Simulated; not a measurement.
An input meant for SnH2Me(OMe) (C₂H₈OSn) (charge 0, singlet).

```yaml
crystal:
  periodic: [false, false, false]
  atoms:
    - {symbol: C, position_ang: [-0.622922, 2.207089, -0.483224]}
    - {symbol: C, position_ang: [0.001773, -2.293001, 0.060234]}
    - {symbol: O, position_ang: [-0.444977, -1.018175, -0.276404]}
    - {symbol: Sn, position_ang: [0.526806, 0.610359, 0.343883]}
    - {symbol: H, position_ang: [0.531981, 0.578107, 2.064651]}
    - {symbol: H, position_ang: [2.130782, 0.515056, -0.272626]}
    - {symbol: H, position_ang: [-0.233768, 3.178215, -0.146703]}
    - {symbol: H, position_ang: [-1.667787, 2.103341, -0.160122]}
    - {symbol: H, position_ang: [-0.579514, 2.159414, -1.579807]}
    - {symbol: H, position_ang: [1.021653, -2.516988, -0.317271]}
    - {symbol: H, position_ang: [-0.676208, -3.041643, -0.386978]}
    - {symbol: H, position_ang: [0.012179, -2.481764, 1.154348]}
basis:
  gaussian: {orbitals: def2-SVP, final_grid: {core_spheres: 1, valence_spheres: 1, degree: 1}}
hamiltonian: {xc: {name: PBE}}
scf: {omitted_lower_state_checks: [starts]}
```

```sh
$ dft run in.yaml --threads 2 --pin off --events-out ev --progress --plain --max-ram 4352MiB
```

It prints (some lines left out):

```
Functional definition: PBE
1214 factors; their error is unknown
mean field evaluation 1: about -10059.8885 eV, gradient 7.6e1 eV
mean field evaluation 2: about -9986.7105 eV, gradient 1.9e2 eV
mean field evaluation 4: about -10072.8860 eV, gradient 1.7e1 eV
mean field evaluation 8: about -10073.4873 eV, gradient 7.2e-2 eV
mean field evaluation 16: about -10078.4631 eV, gradient 1.4e-1 eV
mean field evaluation 32: about -10107.5278 eV, gradient 2.8e1 eV
mean field -10122.65584881 eV, -372.0007410613 hartree, gradient 2.2e-5 eV, S^2 0.000000; 0 other end points of the search recorded, 0 dependent functions left out
reference -10122.65600525 eV, -372.0007468101 hartree; 25, 25 occupied and 83, 83 virtual orbitals, 1214 factors
Total energy: -10122.65600525 eV, -372.0007468101 hartree
Checks for a lower state left out: starts
```

In this input the integration grid is far too coarse. The run converged. The result belongs to that input, not to the species as meant.

In the def2 sets Sn takes a core potential; there is no spin–orbit coupling.

The calculation behind this (12 atoms in its input) took 2.4 s (wall time) on 2 threads of Arm Neoverse V1. The host was shared with other jobs. The program was a development build.
